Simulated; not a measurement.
Reactions of B2H4, SMILES `BB`.

Gas-phase electronic energies from the program, PBE0-D4/def2-TZVP geometries. CCSD(T)/CBS is the MP2 limit (def2-TZVPP, def2-QZVPP) plus CCSD(T) − MP2 in def2-TZVPP, frozen cores. This one scheme is used for every species, atoms too. Functionals use def2-TZVPP. Open shells (•) are unrestricted, without spin–orbit coupling. Spin–orbit coupling would lower the free atoms: a little for B. Each species was taken in one conformer, which may not be the lowest.

| reaction | CCSD(T)/CBS(def2) (kJ/mol) |
| --- | --- |
| `BB` → 2 B• + 4 H• | 1877 |
| `BB` + `[SiH3][SiH2]N[SiH2]Cl` → `BN([SiH2][SiH3])[SiH2]Cl` + BH₃ | -123 |
| `BB` → 2 `[BH2]`• | 459 |
| `BB` + `F[SiH](F)F` → `B[Si](F)(F)F` + BH₃ | ? |
| `BB` + `C#CF` → `BC#CF` + BH₃ | -60 |
| `BB` + `C[SiH](S)Cl` → `BS[SiH](C)Cl` + BH₃ | ? |
| `BB` + `OC(O)O` → `BOC(O)O` + BH₃ | ? |
| `BB` + `BNC` → `BN(B)C` + BH₃ | -98 |
| `BB` + H₂O → `BO` + BH₃ | -140 |
| `BB` + `C1N[SiH2]1` → `BN1C[SiH2]1` + BH₃ | -143 |

Fill in the missing values. (An estimate is asked.)

The calculation gave: `BB` + `F[SiH](F)F` → `B[Si](F)(F)F` + BH₃: +28.3 kJ/mol; `BB` + `C[SiH](S)Cl` → `BS[SiH](C)Cl` + BH₃: -93.3 kJ/mol; `BB` + `OC(O)O` → `BOC(O)O` + BH₃: -138.0 kJ/mol.

Largest T1 diagnostic: 0.014, for `BC#CF`.

Wall-clock times of runs on species here: PBE0-D4/def2-TZVP vibrational analysis (17 runs), 0.8 s to 6.3 min each. They ran on 2 to 4 threads of various AMD EPYC and Arm Neoverse processors (where recorded). Some shared hosts; development build.
